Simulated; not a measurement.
TiCp(NH2)3 (C5H11N3Ti). Total charge 0; singlet. Geometry B3LYP-D4/def2-SVP, basis def2-TZVP.

```xyz
20

Ti   -0.237   -0.407   -0.381
C    -0.502    1.555    0.998
C     0.518    1.840    0.047
C     1.616    0.990    0.316
C     1.275    0.174    1.431
C    -0.024    0.538    1.862
H    -1.484    2.026    1.039
H     0.449    2.567   -0.759
H     2.541    0.934   -0.256
H     1.899   -0.603    1.870
H    -0.577    0.076    2.677
N     0.942   -1.828   -0.812
H     0.943   -2.215   -1.753
H     1.722   -2.206   -0.282
N    -0.783    0.171   -2.102
H    -0.321    0.835   -2.719
H    -1.716   -0.033   -2.451
N    -1.806   -1.259    0.255
H    -1.946   -2.259    0.125
H    -2.508   -0.896    0.895
```

```tsv
run	HOMO (eV)	LUMO (eV)
A	-5.29	-1.51
B	-5.51	-1.40
C	-7.47	0.60
D	-5.49	-1.74
E	-6.26	-0.79
F	-6.48	-0.51
```

B3LYP takes the VWN-RPA correlation.

**Question.** The runs used B3LYP, BHLYP, LDA (SPW92), PBE, PBE0, r2SCAN. Estimate which is which.

**Answer.** A PBE (0 % exact exchange); B r2SCAN (0 % exact exchange); C BHLYP (50 % exact exchange); D LDA (SPW92) (0 % exact exchange); E B3LYP (20 % exact exchange); F PBE0 (25 % exact exchange). Exact exchange lowers occupied and raises empty levels; among semilocal functionals meta-GGAs tend to open the gap a little, and such runs are hard to tell apart. The gap grows from 3.76 eV (LDA (SPW92)) to 8.07 eV (BHLYP).

Cost: 6 timed runs behind this (inputs of 20 atoms) took 4.5 to 21 s of wall time each (median 15 s), on 4 threads of Arm Neoverse V1. For example: B3LYP-D4/def2-TZVP single point, 21 s. Launch command: `dft run in.yaml --threads 4 --pin off --events-out ev --progress --plain --max-ram 4787MiB`. The hosts were shared, and the program was a development build.
